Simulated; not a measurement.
Lr III, configuration [Rn] 5f14 7s1.

Method: scalar-relativistic Kohn-Sham, PBE, spin-polarised, spherical densities, finite nucleus; open shells are filled with parallel spins first (spin-orbit coupling, left out, can overturn this in heavy ions); Fermi nuclear charge, rms radius 5.95 fm (estimated from 0.836 A^(1/3) + 0.57 fm); computed with a radial shooting solver on a logarithmic mesh with Libxc functionals.

Energy parts (eV):
total: -1020190.29
kinetic: 1268147.72
electron-nucleus: -2644129.24
Hartree: 371617.02
exchange-correlation: -15825.80

Orbitals (lengths in bohr, moments of r in powers of bohr; <r^-3> diverges for s and p1/2; r(90%) holds 90 % of the orbital's charge):
orbital	occ.	eigenvalue (eV)	<r^2>	r(90%)	<r>	<r^-3>
1s up	1	-153764.3	0.0001869	0.0215	0.01143	-
1s down	1	-153764.3	0.0001869	0.0215	0.01143	-
2s up	1	-30100.20	0.002748	0.0753	0.04790	-
2s down	1	-30100.20	0.002748	0.0753	0.04790	-
2p up	3	-23846.46	0.002640	0.0761	0.04633	78120
2p down	3	-23846.45	0.002640	0.0761	0.04633	78120
3s up	1	-7875.596	0.01768	0.183	0.1241	-
3s down	1	-7875.593	0.01768	0.183	0.1241	-
3p up	3	-6182.296	0.02000	0.196	0.1312	19830
3p down	3	-6182.294	0.02000	0.196	0.1312	19830
3d up	5	-4963.976	0.01685	0.186	0.1201	1956
3d down	5	-4963.973	0.01685	0.186	0.1201	1956
4s up	1	-2144.494	0.07974	0.380	0.2658	-
4s down	1	-2144.487	0.07974	0.380	0.2658	-
4p up	3	-1594.165	0.09656	0.420	0.2917	5529
4p down	3	-1594.156	0.09656	0.420	0.2917	5529
4d up	5	-1129.756	0.1042	0.444	0.3012	507.7
4d down	5	-1129.746	0.1042	0.444	0.3012	507.7
4f up	7	-669.2938	0.09721	0.443	0.2897	117.9
4f down	7	-669.2860	0.09721	0.443	0.2897	117.9
5s up	1	-513.9481	0.3204	0.754	0.5354	-
5s down	1	-513.9423	0.3204	0.754	0.5354	-
5p up	3	-335.8871	0.4182	0.866	0.6104	1463
5p down	3	-335.8813	0.4182	0.866	0.6104	1463
5d up	5	-174.5828	0.5596	1.02	0.7020	113.7
5d down	5	-174.5691	0.5595	1.02	0.7020	113.8
6s up	1	-87.1938	1.537	1.67	1.173	-
6s down	1	-87.1232	1.533	1.66	1.171	-
6p up	3	-46.2884	2.528	2.17	1.498	218.5
6p down	3	-46.0757	2.503	2.16	1.491	220.7
5f up	7	-28.2811	1.186	1.57	0.9875	14.75
5f down	7	-28.2166	1.175	1.56	0.9842	14.80
7s up	1	-18.6206	9.929	4.27	2.984	-
7s down	0	-17.6627	9.685	4.20	2.949	-
6d up	0	-15.8147	6.841	3.71	2.431	6.895
6d down	0	-15.1085	6.541	3.61	2.380	7.302
7p up	0	-11.8976	17.54	5.67	3.967	27.13

The highest occupied level is 7s up at -18.621 eV. For comparison, the ionisation energy in NIST's Atomic Spectra Database is 21.80 eV (theoretical). In exact Kohn-Sham theory the highest level is minus the ionisation energy, but local and semilocal functionals leave it too shallow, through self-interaction and a potential that decays too fast; potentials with the right tail come closer. The spin density at the nucleus is 588.7 e/bohr^3 (1s 1.8, 2s 0.5, 3s 0.3, 4s -0.2, 5s 0.7, 6s -6.9, 7s 592.3). The density falls to 0.001 e/bohr^3 at r = 4.01 bohr. The electron density at the nucleus is 1.782e+07 e/bohr^3 (large components only). Summed over all electrons, <r^2> = 56.85 bohr^2, which gives a Langevin (diamagnetic) susceptibility term of -45 x 10^-6 cm^3/mol. Spin moment in Bohr magnetons: 1.

Run time: the run behind this needed 0.28 s on one thread (processor not recorded).
